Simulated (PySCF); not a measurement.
S₄, SMILES S=S(=S)=S. Heavy atoms are numbered as in [S:1](=[S:2])(=[S:3])=[S:4].

Geometry: ωB97X-D3(BJ)/def2-SVP.

All values below come from PBE/def2-TZVPD (PySCF).

Mulliken values depend strongly on the basis, most of all with diffuse functions as here. ESP charges are fitted to the potential on shells at 1.4 to 2.0 van der Waals radii. Atomic charges (e), one atom of each kind:

```tsv
atom	meta-Löwdin	IAO	Mulliken	ESP fit
S1	0.75	0.86	0.51	0.07
S2	-0.25	-0.29	-0.17	-0.02
```
